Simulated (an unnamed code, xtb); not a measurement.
Breaking the Si1–H2 bond in HISi (SMILES [SiH]I) (multiplicity 1 held, fragments rigid). Energies count from the point at 1.522 Å.
Geometry at that point (charge 0, multiplicity 1):
```xyz
3

Si    -1.121    -0.933     1.278
H     -2.094    -1.386     0.198
I      0.336     0.273    -0.341
```

| level | energy at R = 4.872 Å (eV) | cost |
|---|---|---|
| GFN2-xTB | 3.635 | - |
| R-HF/def2-SVP | 6.483 | - |
| U-HF/def2-SVP | 2.394 | - |
| R-MP2/def2-SVP | 4.258 | - |
| U-MP2/def2-SVP | 2.849 | - |
| R-SCS-MP2/def2-SVP | 3.909 | - |
| U-SCS-MP2/def2-SVP | 2.925 | - |
| R-CCSD/def2-SVP | 3.502 | - |
| U-CCSD/def2-SVP | 3.082 | - |
| R-CCSD(T)/def2-SVP | 2.488 | - |
| U-CCSD(T)/def2-SVP | 3.092 | - |
| R-CCSDT/def2-SVP | 3.117 | - |
| R-CCSDT(Q)/def2-SVP | 3.096 | - |
| CASSCF(2,2)/def2-SVP | 2.859 | - |
| SC-NEVPT2 on CASSCF(2,2)/def2-SVP | 2.930 | ×1 |
| FIC-NEVPT4(SD) on CASSCF(2,2)/def2-SVP | 3.028 | ×1 |
| FIC-MRCISD on CASSCF(2,2)/def2-SVP | 3.068 | - |
| FIC-MRCISD+Q on CASSCF(2,2)/def2-SVP | 3.088 | ×1 |

The rows run from 2.394 (U-HF/def2-SVP) to 6.483 eV (R-HF/def2-SVP). In def2-SVP the value moves R-HF 6.483, R-MP2 4.258, R-CCSD 3.502, R-CCSD(T) 2.488, a shift of -3.995 from R-HF to R-CCSD(T). At this stretch R-CCSD ends too high and R-CCSD(T) falls too low (R-CCSDT(Q) gives 3.096 and FIC-MRCISD+Q 3.088 eV): both are failures of these methods on a closed-shell reference, not the bond's true energy.

R- and RO- levels are restricted; in cc, def2 and unpolarised 6-31G sets they are followed outwards from rest. Unrestricted levels (U-) break spin symmetry where that is lower. Active spaces are followed from a long bond inwards. Levels need not reach the same state.

Cores are frozen in the correlated methods. Filled d and f shells under p-block atoms count as core.

Doubts at one or more of the structures used: a restricted determinant that unrestricted orbitals would lower (R-HF/def2-SVP, R-MP2/def2-SVP, R-SCS-MP2/def2-SVP, R-CCSD/def2-SVP, R-CCSD(T)/def2-SVP, R-CCSDT/def2-SVP, R-CCSDT(Q)/def2-SVP); a spin-contaminated determinant (U-HF/def2-SVP, U-MP2/def2-SVP, U-SCS-MP2/def2-SVP, U-CCSD/def2-SVP, U-CCSD(T)/def2-SVP); other coupled-cluster roots lie near (R-CCSD/def2-SVP, R-CCSD(T)/def2-SVP, R-CCSDT/def2-SVP, R-CCSDT(Q)/def2-SVP); T1 above 0.05 (R-CCSD/def2-SVP, U-CCSD/def2-SVP, R-CCSD(T)/def2-SVP, U-CCSD(T)/def2-SVP, R-CCSDT/def2-SVP, R-CCSDT(Q)/def2-SVP).

Run with the unnamed code (Gaussian basis) for Hartree–Fock, density functionals and correlated methods; xtb for the GFN methods.  In def2 rows elements past Kr take small-core potentials, without spin–orbit coupling. The GFN methods have no spin term and hold the electronic entropy of 300 K.

Costs are rough ratios of core time to SC-NEVPT2 on CASSCF(2,2)/def2-SVP (about 4 s over the structures, on one shared machine); a dash marks a level with no comparable run of its own.

The unnamed code is an electronic-structure program.
